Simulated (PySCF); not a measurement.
Isomers of C5H10OSi.

All values: wB97X-D/def2-SVPD (PySCF) at PBE0-D3(BJ)/def2-SVP geometries, gas phase, one conformer each. Core orbitals are frozen in the response; Δα² is half the sum of the squared differences of the principal polarisabilities.

(1) Rank by mean static polarisability, lowest first.
A. `[CH2:1]=[C:2]([O:3][CH3:4])[C@@H:5]1[CH2:6][SiH2:7]1` with C1–C2–O3–C4 0°, C1–C2–C5–C6 -143°
B. `[CH3:1][O:2]/[CH:3]=[CH:4]\[C@@H:5]1[CH2:6][SiH2:7]1` with C1–O2–C3–C4 164°, C3–C4–C5–C6 -151°
C. `[CH2:1]=[CH:2]/[CH:3]=[C:4](/[CH3:5])[O:6][SiH3:7]` with C1–C2–C3–C4 180°, C3–C4–O6–Si7 170°
D. `[CH3:1][O:2][C@@H:3]1[CH:4]=[CH:5][CH2:6][SiH2:7]1` with C1–O2–C3–C4 -171°
E. `[CH3:1][C:2]#[C:3][CH2:4][SiH2:5][O:6][CH3:7]` with C3–C4–Si5–O6 -179°, C4–Si5–O6–C7 -178°
F. `[CH3:1][O:2][SiH:3]1[CH2:4][CH:5]=[CH:6][CH2:7]1` with C1–O2–Si3–C4 74°

(2) Rank by polarisability anisotropy Δα, lowest first.
A. `[CH3:1][C:2]#[C:3][CH2:4][SiH2:5][O:6][CH3:7]` with C3–C4–Si5–O6 -179°, C4–Si5–O6–C7 -178°
B. `[CH3:1][O:2][C@@H:3]1[CH:4]=[CH:5][CH2:6][SiH2:7]1` with C1–O2–C3–C4 -171°
C. `[CH2:1]=[CH:2]/[CH:3]=[C:4](/[CH3:5])[O:6][SiH3:7]` with C1–C2–C3–C4 180°, C3–C4–O6–Si7 170°
D. `[CH2:1]=[CH:2]/[CH:3]=[CH:4]/[CH2:5][O:6][SiH3:7]` with C1–C2–C3–C4 -179°, C3–C4–C5–O6 132°, C4–C5–O6–Si7 180°
E. `[CH2:1]=[CH:2][Si@@H:3]1[CH2:4][CH2:5][CH2:6][O:7]1` with C1–C2–Si3–C4 -130°, C2–Si3–C4–C5 -97°, Si3–C4–C5–C6 -35°, C4–C5–C6–O7 41°, C5–C6–O7–Si3 -26°
F. `[CH2:1]=[C:2]([O:3][CH3:4])[C@@H:5]1[CH2:6][SiH2:7]1` with C1–C2–O3–C4 0°, C1–C2–C5–C6 -143°

(3) Rank by HOMO energy, highest first.
A. `[CH2:1]=[CH:2][Si@@H:3]1[CH2:4][CH2:5][CH2:6][O:7]1` with C1–C2–Si3–C4 -130°, C2–Si3–C4–C5 -97°, Si3–C4–C5–C6 -35°, C4–C5–C6–O7 41°, C5–C6–O7–Si3 -26°
B. `[CH3:1][O:2]/[CH:3]=[CH:4]\[C@@H:5]1[CH2:6][SiH2:7]1` with C1–O2–C3–C4 164°, C3–C4–C5–C6 -151°
C. `[CH2:1]=[CH:2]/[CH:3]=[CH:4]/[O:5][SiH2:6][CH3:7]` with C1–C2–C3–C4 180°, C3–C4–O5–Si6 180°, C4–O5–Si6–C7 180°
D. `[CH2:1]=[C:2]([O:3][CH3:4])[C@@H:5]1[CH2:6][SiH2:7]1` with C1–C2–O3–C4 0°, C1–C2–C5–C6 -143°
E. `[CH3:1][O:2][C@@H:3]1[CH:4]=[CH:5][CH2:6][SiH2:7]1` with C1–O2–C3–C4 -171°
F. `[CH2:1]=[CH:2]/[CH:3]=[CH:4]/[CH2:5][O:6][SiH3:7]` with C1–C2–C3–C4 -179°, C3–C4–C5–O6 132°, C4–C5–O6–Si7 180°

## Answers

(1) F (12.65 Å³), D (13.20 Å³), E (13.66 Å³), A (14.06 Å³), B (14.81 Å³), C (15.13 Å³).

(2) B (4.35 Å³), F (4.90 Å³), E (5.33 Å³), A (7.70 Å³), C (10.81 Å³), D (11.12 Å³).

(3) B (-7.45 eV), C (-7.78 eV), D (-7.93 eV), F (-8.50 eV), E (-8.73 eV), A (-9.58 eV).

All values together:

```csv
SMILES,μ (D),HOMO (eV),LUMO (eV),α (Å³),Δα (Å³),ΔSCF removal energy (eV)
C=C/C=C(/C)O[SiH3],1.98,-7.68,1.24,15.13,10.81,7.76
CO/C=C\[C@@H]1C[SiH2]1,1.16,-7.45,1.82,14.81,8.02,7.52
C=C[Si@@H]1CCCO1,1.63,-9.58,1.23,12.84,5.33,9.75
C=C/C=C/CO[SiH3],0.97,-8.50,0.75,15.06,11.12,8.65
C=C/C=C(\C)O[SiH3],0.49,-7.79,1.21,14.79,9.05,7.88
C=C/C=C/O[SiH2]C,1.97,-7.78,1.28,15.28,11.95,7.91
C=C[C@@H]1CO[SiH2]C1,1.64,-9.34,1.79,13.05,5.47,9.52
CO[C@@H]1C=CC[SiH2]1,1.07,-8.73,1.95,13.20,4.35,8.85
CC#CC[SiH2]OC,0.66,-8.84,2.12,13.66,7.70,9.08
C=C/C=C\CO[SiH3],0.94,-8.41,0.71,14.76,10.50,8.56
CO[SiH]1CC=CC1,0.85,-8.91,2.27,12.65,3.30,9.12
C=C(OC)[C@@H]1C[SiH2]1,0.62,-7.93,1.76,14.06,4.90,7.99
```

Conformers: `[CH2:1]=[CH:2]/[CH:3]=[C:4](/[CH3:5])[O:6][SiH3:7]` with C1–C2–C3–C4 180°, C3–C4–O6–Si7 170°; `[CH3:1][O:2]/[CH:3]=[CH:4]\[C@@H:5]1[CH2:6][SiH2:7]1` with C1–O2–C3–C4 164°, C3–C4–C5–C6 -151°; `[CH2:1]=[CH:2][Si@@H:3]1[CH2:4][CH2:5][CH2:6][O:7]1` with C1–C2–Si3–C4 -130°, C2–Si3–C4–C5 -97°, Si3–C4–C5–C6 -35°, C4–C5–C6–O7 41°, C5–C6–O7–Si3 -26°; `[CH2:1]=[CH:2]/[CH:3]=[CH:4]/[CH2:5][O:6][SiH3:7]` with C1–C2–C3–C4 -179°, C3–C4–C5–O6 132°, C4–C5–O6–Si7 180°; `[CH2:1]=[CH:2]/[CH:3]=[C:4](\[CH3:5])[O:6][SiH3:7]` with C1–C2–C3–C4 179°, C3–C4–O6–Si7 -3°; `[CH2:1]=[CH:2]/[CH:3]=[CH:4]/[O:5][SiH2:6][CH3:7]` with C1–C2–C3–C4 180°, C3–C4–O5–Si6 180°, C4–O5–Si6–C7 180°; `[CH2:1]=[CH:2][C@@H:3]1[CH2:4][O:5][SiH2:6][CH2:7]1` with C1–C2–C3–C4 -117°, C2–C3–C4–O5 -166°, C3–C4–O5–Si6 26°, C4–O5–Si6–C7 -3°, O5–Si6–C7–C3 -20°; `[CH3:1][O:2][C@@H:3]1[CH:4]=[CH:5][CH2:6][SiH2:7]1` with C1–O2–C3–C4 -171°; `[CH3:1][C:2]#[C:3][CH2:4][SiH2:5][O:6][CH3:7]` with C3–C4–Si5–O6 -179°, C4–Si5–O6–C7 -178°; `[CH2:1]=[CH:2]/[CH:3]=[CH:4]\[CH2:5][O:6][SiH3:7]` with C1–C2–C3–C4 -179°, C3–C4–C5–O6 -178°, C4–C5–O6–Si7 -175°; `[CH3:1][O:2][SiH:3]1[CH2:4][CH:5]=[CH:6][CH2:7]1` with C1–O2–Si3–C4 74°; `[CH2:1]=[C:2]([O:3][CH3:4])[C@@H:5]1[CH2:6][SiH2:7]1` with C1–C2–O3–C4 0°, C1–C2–C5–C6 -143°.

**Question.** By how much does the ΔSCF value exceed −ε(HOMO) over the species that have both?

**Answer.** By 0.06 to 0.24 eV, 0.14 eV on average, over 12 species.

Timing: 12 timed runs behind this (TDDFT wB97X-D/def2-SVPD; inputs of 17 atoms) took 74 s to 9 min of wall time each (median 2.2 min), on one thread of various Arm Neoverse processors. The hosts were shared, so the times are rough.
